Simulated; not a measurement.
Results of a calculation; reference values are marked as such.
Species: K. Configuration: [Ne] 3s2 3p5 4s1 4f1 (not the ground configuration). Code: a radial shooting solver on a logarithmic mesh with Libxc functionals. Model: non-relativistic Kohn-Sham, RPBE, spin-unpolarised, spherical densities, point nucleus.

Normalised radial functions P(r) = r R(r), r in bohr:

```
   r/bohr * 1s, o 3p, + 4s (the largest magnitude, 3.15, reaches the edge; | marks zero, & curves that meet)
 0.007886                             &        *
  0.01077                             &           *
  0.01484                             &               *
  0.02027                             o+                 *
  0.02769                             o+                     *
  0.03783                             |&                        *
  0.05168                             |&                         *
  0.07117                             |+o                       *
  0.09723                             + o                   *
   0.1328                             +  o            *
   0.1815                            +|   o    *
   0.2479                            +|   &
   0.3414                            +|*o
   0.4664                             &
   0.6372                         o   *+
   0.8705                      o      * +
    1.199                     o       * +
    1.638                       o    +*
    2.237                         o+  *
    3.057                        +   o*
    4.176                         +   &
    5.751                          +  &
    7.856                            +&
    10.73                             &
    14.66                             &
    20.03                             &
    27.59                             &
    37.69                             &
    51.49                             &
```

1s: eigenvalue -3519.6 eV, 0 radial nodes, <r> = 0.0815 bohr, 90 % of the charge inside 0.145 bohr. 3p: eigenvalue -29.635 eV, 1 radial node at r = 0.451 bohr, <r> = 1.37 bohr, 90 % of the charge inside 2.10 bohr. 4s: eigenvalue -6.670 eV, 3 radial nodes at r = 0.108, 0.470, 1.52 bohr, <r> = 3.83 bohr, 90 % of the charge inside 5.64 bohr.

The calculation behind this took 0.11 s of wall time on one thread (processor not recorded).
